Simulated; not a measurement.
The numbers below are computed, except where a source is named.
All-electron atom: Sn3+ in [Kr] 4d10 5s1 (the NIST ground configuration). Code: a radial shooting solver on a logarithmic mesh with Libxc functionals. Model: Dirac Kohn-Sham, BLYP, spin-unpolarised, spherical densities, finite nucleus; Fermi nuclear charge, rms radius 4.6519 fm.

Radial electron density D(r) = 4 pi r^2 rho(r):

| r (bohr) | D(r) (e/bohr) |
|---|---|
| 0.004086 | 15.94 |
| 0.004681 | 19.34 |
| 0.005407 | 23.53 |
| 0.006194 | 28.02 |
| 0.007154 | 33.29 |
| 0.008196 | 38.67 |
| 0.009465 | 44.58 |
| 0.01084 | 50.12 |
| 0.01252 | 55.58 |
| 0.01435 | 59.97 |
| 0.01657 | 63.36 |
| 0.01898 | 65.06 |
| 0.02175 | 65.15 |
| 0.02512 | 63.61 |
| 0.02878 | 61.10 |
| 0.03324 | 58.26 |
| 0.03808 | 56.52 |
| 0.04397 | 56.87 |
| 0.05038 | 59.95 |
| 0.05818 | 65.94 |
| 0.06666 | 72.93 |
| 0.07698 | 79.43 |
| 0.0882 | 82.33 |
| 0.1019 | 80.34 |
| 0.1167 | 74.01 |
| 0.1348 | 65.26 |
| 0.1544 | 58.81 |
| 0.1783 | 57.09 |
| 0.2043 | 60.47 |
| 0.2359 | 65.87 |
| 0.2703 | 67.66 |
| 0.3122 | 62.24 |
| 0.3577 | 50.61 |
| 0.4098 | 36.78 |
| 0.4732 | 25.37 |
| 0.5422 | 20.64 |
| 0.6262 | 21.06 |
| 0.7174 | 23.07 |
| 0.8285 | 23.31 |
| 0.9492 | 20.65 |
| 1.096 | 15.82 |
| 1.256 | 10.98 |
| 1.45 | 6.805 |
| 1.662 | 4.082 |
| 1.919 | 2.288 |
| 2.199 | 1.286 |
| 2.539 | 0.6633 |
| 2.909 | 0.3251 |
| 3.36 | 0.1324 |
| 3.849 | 0.04703 |
| 4.445 | 0.01220 |
| 5.093 | 0.002573 |
| 5.882 | 0.0003519 |

D(r) has 4 maxima, at r = 0.0204, 0.0896, 0.264, 0.783 bohr, and minima at 0.0403, 0.173, 0.569 bohr, inside which lie 2.04, 11.19, 28.96 electrons.

Cost: the calculation behind this took 0.16 s of wall time on one thread (processor not recorded).
